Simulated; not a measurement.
The numbers below are computed, except where a source is named.
Species: a nucleus of charge 97.8 with 98 electrons. Configuration: [Rn] 5f10 7s2.

Code: a radial shooting solver on a logarithmic mesh with Libxc functionals. Model: Dirac Kohn-Sham, PBE, spin-unpolarised, spherical densities, finite nucleus; open shells fill j = l - 1/2 first; Fermi nuclear charge, rms radius 5.84 fm (estimated from 0.836 A^(1/3) + 0.57 fm).

Energy parts (hartree):
part                       energy
total                 -32898.9523
kinetic                41701.0934
electron-nucleus      -86239.9458
Hartree                12177.1565
exchange-correlation    -537.2564

Orbitals (lengths in bohr, moments of r in powers of bohr):
orbital  occ.  eigenvalue (hartree)      <r^2>      <r>   <1/r>
1s1/2       2             -4939.718  0.0002195  0.01244   137.2
2s1/2       2             -944.5779   0.003198  0.05134   35.21
2p1/2       2             -914.0615   0.002167  0.04115   35.24
2p3/2       4             -722.5677   0.003325  0.05221   24.47
3s1/2       2             -242.9366    0.02074   0.1341   12.72
3p1/2       2             -228.7090    0.01848   0.1254   12.64
3p3/2       4             -183.8827    0.02452   0.1452   9.782
3d3/2       4             -161.3487    0.01825   0.1247   9.686
3d5/2       6             -152.5900    0.01984   0.1304   9.149
4s1/2       2             -63.94576    0.09492   0.2897   5.458
4p1/2       2             -57.35123    0.09383   0.2868   5.353
4p3/2       4             -45.30803     0.1199   0.3249   4.373
4d3/2       4             -34.83875     0.1174   0.3192   4.199
4d5/2       6             -32.67472     0.1254   0.3303   4.010
4f5/2       6             -18.88306     0.1150   0.3143   3.765
4f7/2       8             -18.29087     0.1188   0.3196   3.694
5s1/2       2             -14.45345     0.3929   0.5926   2.465
5p1/2       2             -11.76530     0.4204   0.6117   2.355
5p3/2       4              -8.71436     0.5381   0.6923   1.982
5d3/2       4              -4.76829     0.6591   0.7616   1.761
5d5/2       6              -4.31503     0.7085   0.7896   1.686
5f5/2       6              -0.09310      1.872    1.209   1.132
5f7/2       4              -0.03620      2.152    1.276   1.088
6s1/2       2              -1.95786      1.935    1.315   1.022
6p1/2       2              -1.17194      2.448    1.473  0.9017
6p3/2       4              -0.71016      3.513    1.760  0.7339
7s1/2       2              -0.10359      19.50    4.122  0.3041

The highest occupied level is 5f7/2 at -0.985 eV. The electron density at the nucleus is 1.01e+07 e/bohr^3. Summed over all electrons, <r^2> = 96.44 bohr^2, which gives a Langevin (diamagnetic) susceptibility term of -76.4 x 10^-6 cm^3/mol. The density falls to 0.001 e/bohr^3 at r = 5.17 bohr.

Time and hardware: the calculation behind this needed 0.2 s of wall time on one thread (processor not recorded).
